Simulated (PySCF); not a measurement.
Chain-length series, carbosilane methoxy/cyano (end groups after the name). All species are isolated molecules in the gas phase. One relaxed conformer stands for each flexible species; it need not be the lowest. Strings in code marks are SMILES.

The T1 excitation (TDA) from two functionals at the same geometries (B3LYP-D3(BJ)/def2-SVP), both in PySCF: PBE-D3(BJ)/def2-TZVP and B3LYP-D3(BJ)/def2-TZVP. B3LYP has the VWN-RPA correlation part, as in Gaussian. Excitations are Tamm–Dancoff values on a coarser integration grid. The basis has no diffuse functions, so Rydberg states are missing or too high.

```
species                               B3LYP-D3(BJ)/def2-TZVP (eV)
------------------------------------  ---------------------------
n = 1 (`C(C[SiH2]OC)#N`)                                     6.19
n = 2 (`CO[SiH2]C[SiH2]CC#N`)                                6.17
n = 3 (`CO[SiH2]C[SiH2]C[SiH2]CC#N`)                         6.17
```

Task: What does PBE-D3(BJ)/def2-TZVP give for each?

Result: 
- n = 1 (`C(C[SiH2]OC)#N`): 5.99
- n = 2 (`CO[SiH2]C[SiH2]CC#N`): 5.65
- n = 3 (`CO[SiH2]C[SiH2]C[SiH2]CC#N`): 5.66
Over these rows, drawn at random from the members with no instability flagged (it was tested for open shells, ions and some series alone), PBE minus B3LYP-D3(BJ): mean -0.41 eV, from -0.52 eV to -0.20 eV.
